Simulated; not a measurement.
Ideal-gas functions of Cl₂H₂O₂Sn (`[OH][Sn]([OH])([Cl])[Cl]`) at 400 K and 1 bar, from a frequency run at PBE0-D4/def2-TZVP.

Molar mass 223.63 g/mol, point group C1 (symmetry number 1), electronic degeneracy 1, moments of inertia 246.007, 329.459, 408.321 u Å². Harmonic wavenumbers (cm⁻¹, unscaled): 77, 109, 135, 146, 152, 170, 200, 381, 400, 650, 665, 869, 897, 3867, 3880.

Use S(trans) = R[1.5 ln M + 2.5 ln T − 1.1517]; rotational temperatures θ = 24.2544 K / I; S(rot) = R[ln(√π/σ · √(T³/θAθBθC)) + 1.5]; for each mode x = 1.438777 ν̃/T, S = R[x/(eˣ − 1) − ln(1 − e⁻ˣ)] and H = RT x/(eˣ − 1); 1 cm⁻¹ = 0.0119627 kJ/mol; R = 8.31446 J/(mol·K).

Task: By hand: the entropy, in J/(mol·K).

Result: Translation 182.4. Rotation: θ = 0.0986, 0.0736, 0.0594 K, giving 124.2. Vibration, mode by mode: 19.02, 16.15, 14.40, 13.76, 13.44, 12.53, 11.23, 6.32, 5.97, 2.92, 2.80, 1.57, 1.45, 0.00, 0.00, in all 121.6. Electronic 0.0. Sum 428.2 J/(mol·K).

Task: By hand: H − E and G − E in kJ/mol, counted from the electronic energy.

Result: Zero-point energy ½ × 12598 × 0.0119627 = 75.4; thermal vibration 23.5; translation, rotation and pV give 4 RT = 13.3. H − E = 112.2 kJ/mol, and G − E = 112.2 − 400 × 428.2/1000 = -59.1 kJ/mol.

Vibration gives 28 % of the entropy, 63.3 J/(mol·K) of it from the modes under 150 cm⁻¹: soft modes count most, and the harmonic formula is weakest for them. The sum counts one conformer and one mirror image; others add a mixing term.

Wall-clock times of runs on this molecule (7 atoms): PBE0-D4/def2-TZVP relaxation, 40 s; PBE0-D4/def2-TZVP vibrational analysis, 66 s. They ran on 4 threads of Intel Xeon Platinum 8488C. The hosts were shared, and the program was a development build.
